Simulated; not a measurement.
Species: C$_{8}$H$_{6}$F$_{2}$Si, SMILES `F[Si]1(F)C=Cc2ccccc21` (charge 0, multiplicity 1).

Q: Give a relaxed geometry from PBE0-D3(BJ)/def2-SVP.

A: the end point of this relaxation (outside a Z-matrix the atoms follow the SMILES, hydrogens last).
Z-matrix (Å, degrees):
```
C
C 1 1.3887
H 2 1.0932 1 120.55
C 2 1.4008 3 119.62 1 179.97
C 4 1.3923 2 120.14 3 -179.97
H 4 1.0924 5 119.93 2 -179.98
H 5 1.0927 4 119.78 6 0.02
C 5 1.3984 7 119.68 4 -180.00
C 8 1.3923 5 119.43 7 180.00
H 8 1.0934 9 120.21 1 179.99
C 9 1.4828 8 124.59 10 -0.01
C 11 1.3490 9 118.24 8 180.00
H 12 1.0912 11 122.32 9 180.00
H 11 1.0960 12 123.24 13 0.01
Si 12 1.8493 13 131.19 11 179.99
F 15 1.6163 12 114.82 13 -60.30
F 15 1.6163 16 104.08 12 -126.36
```
